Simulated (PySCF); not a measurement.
Magnetic shielding above rings: a mixed set.

Definitions: NICS(0) = −σiso at the ring centroid; NICS(1) = −σiso and NICS(1)zz = −σzz at ±1 Å along the ring normal z. Level: GIAO PBE0/pcSseg-1 (PySCF, non-relativistic, gas phase) on the GFN2-xTB geometries, one conformer each. Atom numbers follow the mapped SMILES.

Question: Order these rings by mean NICS(1)zz, lowest (most negative) first (ppm).
A. ring C3–C4–O5–C6–C8 in `[CH3:1][CH2:2][c:3]1[cH:4][o:5][c:6]([SiH3:7])[cH:8]1`
B. ring Si5–C7–C8–C9–C10 in `[CH:1]#[C:2][SiH2:3][O:4][Si:5]1([Cl:6])[CH2:7][CH2:8][CH2:9][CH2:10]1`
C. ring C7–C8–C9–C10 in `[CH3:1][SiH2:2][CH2:3][C:4](=[O:5])[NH:6][C:7]1=[CH:8][CH2:9][CH2:10]1`
D. ring C6–C7–C8–N9–C10–C11 in `[F:1][C:2]1=[C:3]([SiH3:4])[P@@H+:5]1[c:6]1[cH:7][cH:8][n:9][cH:10][cH:11]1` (charge +1)
E. ring C3–C4–Si5–C6–C7–O8 in `[CH3:1][CH2:2][C:3]1=[CH:4][SiH2:5][CH:6]=[CH:7][O:8]1`
F. ring C2–P3–C4–P5–C6–P10 in `[CH3:1][c:2]1[p:3][cH:4][p:5][c:6]([CH:7]([CH3:8])[CH3:9])[p:10]1`
G. ring P5–C6–C8 in `[N:1]#[C:2][CH2:3][CH2:4][P@@H+:5]1[C:6]([F:7])=[C:8]1[C:9]([F:10])([F:11])[F:12]` (charge +1)

Answer: D (-28.0), A (-26.1), F (-22.6), G (-10.4), B (-1.8), C (-0.5), E (1.0).

| SMILES | ring | NICS(0) | NICS(1) | NICS(1)zz | HOMA | rms pucker (Å) | ring atoms with four or more neighbours |
| --- | --- | --- | --- | --- | --- | --- | --- |
| FC1=C([SiH3])[P@@H+]1c1ccncc1 | 6-membered ring with N; formal bonds all aromatic | -7.1 | -11.2 | -28.0 | 0.99 | 0.00 | 0 |
| CCc1coc([SiH3])c1 | 5-membered ring with O; formal bonds all aromatic | -11.3 | -10.4 | -26.1 | 0.46 | 0.00 | 0 |
| Cc1pcpc(C(C)C)p1 | 6-membered ring with 3 P; formal bonds all aromatic | -6.2 | -9.6 | -22.6 | 0.81 | 0.00 | 0 |
| N#CCC[P@@H+]1C(F)=C1C(F)(F)F | 3-membered ring with P; formal bonds 1 double, 2 single | -25.4 | -8.0 | -10.4 | – | 0.00 | 1 |
| C#C[SiH2]O[Si]1(Cl)CCCC1 | 5-membered ring with Si; formal bonds all single | -4.3 | -3.6 | -1.8 | – | 0.20 | 5 |
| C[SiH2]CC(=O)NC1=CCC1 | 4-membered carbocycle; formal bonds 1 double, 3 single | -3.3 | -2.2 | -0.5 | – | 0.00 | 2 |
| CCC1=C[SiH2]C=CO1 | 6-membered ring with O and Si; formal bonds 2 double, 4 single | 0.2 | -1.6 | 1.0 | – | 0.01 | 1 |

NICS(0) gives another order. The isotropic NICS(1) gives the same order. HOMA uses Krygowski's 1993 parameters; it is left out where a ring has a four-coordinate atom, a triple bond, no multiple bond or a kind of bond without parameters. NICS(1) and NICS(1)zz are means over the two faces.

Timing: 7 timed runs behind this (PBE0/pcSseg-1 NMR shielding; inputs of 17 to 23 atoms) took 30 s to 3.3 min of wall time each (median 91 s), on one thread of various Arm Neoverse and Intel Xeon processors (where recorded). Some hosts were shared, so the times are rough.
